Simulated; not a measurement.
Values are calculated unless marked as measured or tabulated.
All-electron atom: Am80+ in [Ne] 3s2 3p3. Code: a radial shooting solver on a logarithmic mesh with Libxc functionals. Model: scalar-relativistic Kohn-Sham, PBEsol, spin-polarised, spherical densities, finite nucleus; open shells are filled with parallel spins first (spin-orbit coupling, left out, can overturn this in heavy ions); Fermi nuclear charge, rms radius 5.9048 fm.

Unscreened Slater integrals over Kohn-Sham orbitals (hartree). They are taken over the spin-up orbitals.

F0(3p,3p): 6.7051
F2(3p,3p): 3.3264
F0(3p,3s): 6.7382
G1(3p,3s): 4.3762
F0(3p,2p): 8.8830
F2(3p,2p): 2.3197
G0(3p,2p): 0.94530
G2(3p,2p): 1.0471
F0(3p,2s): 8.7253
G1(3p,2s): 0.75646
F0(3s,3s): 6.7891
F0(3s,2p): 8.8434
G1(3s,2p): 0.95630
F0(3s,2s): 8.7563
G0(3s,2s): 0.78100
F0(2p,2p): 17.994
F2(2p,2p): 8.4456
F0(2p,2s): 17.208
G1(2p,2s): 10.048
F0(2s,2s): 16.765

Derived for the open shells (J is the average intra-shell exchange parameter used in DFT+U). 3p: J = F2/5 = 0.6653 hartree.

Timing: the calculation behind this needed 0.1 s (wall time) on one thread (processor not recorded).
